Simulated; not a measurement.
Species: Pa73+. Configuration: [Ne] 3s2 3p4 4p2 (not the ground configuration). Calculated with a radial shooting solver on a logarithmic mesh with Libxc functionals: Dirac Kohn-Sham, PBE, spin-unpolarised, spherical densities, point nucleus; open shells are shared between the two j in proportion to 2j + 1.

Unscreened Slater integrals over Kohn-Sham orbitals (eV). Large and small components are both included. Empty in this configuration: 3d3/2.

integral          value
F0(4p3/2,4p3/2)  87.470
F2(4p3/2,4p3/2)  44.476
F0(4p3/2,4p1/2)  90.666
G2(4p3/2,4p1/2)  43.652
F0(4p3/2,3p3/2)  107.74
F2(4p3/2,3p3/2)  36.038
G0(4p3/2,3p3/2)  10.278
G2(4p3/2,3p3/2)  11.886
F0(4p3/2,3p1/2)  110.43
G2(4p3/2,3p1/2)  12.366
F0(4p3/2,3d3/2)  111.10
F2(4p3/2,3d3/2)  32.784
G1(4p3/2,3d3/2)  10.417
G3(4p3/2,3d3/2)  10.565
F0(4p1/2,4p1/2)  94.493
F0(4p1/2,3p3/2)  114.32
G2(4p1/2,3p3/2)  12.824
F0(4p1/2,3p1/2)  117.46
G0(4p1/2,3p1/2)  11.709
F0(4p1/2,3d3/2)  118.11
G1(4p1/2,3d3/2)  11.816
F0(3p3/2,3p3/2)  167.73
F2(3p3/2,3p3/2)  82.706
F0(3p3/2,3p1/2)  176.45
G2(3p3/2,3p1/2)  81.520
F0(3p3/2,3d3/2)  178.74
F2(3p3/2,3d3/2)  83.000
G1(3p3/2,3d3/2)  81.867
G3(3p3/2,3d3/2)  55.885
F0(3p1/2,3p1/2)  187.48
F0(3p1/2,3d3/2)  190.27
G1(3p1/2,3d3/2)  101.74
F0(3d3/2,3d3/2)  198.18
F2(3d3/2,3d3/2)  101.83

Time and hardware: the run behind this took 0.08 s of wall time on one thread of Intel Xeon Platinum 8375C. The host was shared, so the time is rough.
